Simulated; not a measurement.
Ligand exchange: Si(CH3)3Cl + BClF2 → Si(CH3)3F + BCl2F

Species: Si(CH3)3Cl (chlorotrimethylsilane), singlet; BClF2 (chlorodifluoroborane) `FB(F)Cl`, singlet; Si(CH3)3F (trimethylsilyl fluoride), singlet; BCl2F (dichlorofluoroborane) `FB(Cl)Cl`, singlet. The partners trade Cl for F: Si–Cl and B–F bonds give way to Si–F and B–Cl.

Shapes, held fixed at every level: PBE0-D4/def2-TZVP. Programs: an electronic-structure code. The zero-point and thermal change to 298 K, harmonic and unscaled (PBE0-D4/def2-TZVP), is -1.9 kJ/mol.

Problem. Estimate ΔH(298 K) of this reaction.

Solution. The highest level, CCSD(T)/CBS estimate, gives ΔH(298 K) = +23.3 kJ/mol; the levels span +21.4 to +26.8. The column of differences is taken from that level and isn't an error. No measured value is set beside it here. The CBS estimate extrapolates MP2 from def2-TZVPP and def2-QZVPP and adds CCSD(T) − MP2 in the triple-zeta set, cores frozen. Core time is wall time times threads, on shared x86 and Arm servers, and rough.

```csv
level,kind,ΔH(298 K) (kJ/mol),less CCSD(T)/CBS estimate,core time (sum over the molecules)
r2SCAN-D4/def2-TZVPP,meta-GGA,+22.5,-0.8,58 s
B3LYP-D4/def2-TZVPP,global hybrid,+23.4,+0.1,60 s
BHLYP-D4/def2-TZVPP,global hybrid,+26.8,+3.5,39 s
PBE0-D4/def2-TZVPP,global hybrid,+26.2,+2.9,38 s
r2SCAN0-D4/def2-TZVPP,global hybrid,+25.7,+2.4,64 s
wB97X-V/def2-TZVPP,range-separated hybrid,+23.2,-0.1,91 s
B2PLYP/def2-TZVPP,double hybrid,+21.4,-1.9,65 s
CCSD(T)/CBS estimate,coupled cluster or CI,+23.3,0.0,86 min
```

Time and hardware: 32 of the runs behind this (inputs of 4 to 14 atoms) took 0.95 s to 4.7 min of wall time each (median 4.1 s), on 2 to 4 threads of AMD EPYC 7B13 or Arm Neoverse V1 (where recorded). Among them: PBE0-D4/def2-TZVPP single point (4 runs), 0.95 to 4.8 s each; PBE0-D4/def2-TZVP vibrational analysis (4 runs), 12 s to 4.7 min each. This isn't a like-for-like benchmark. Some hosts were shared, so the times are rough. The program was a development build.
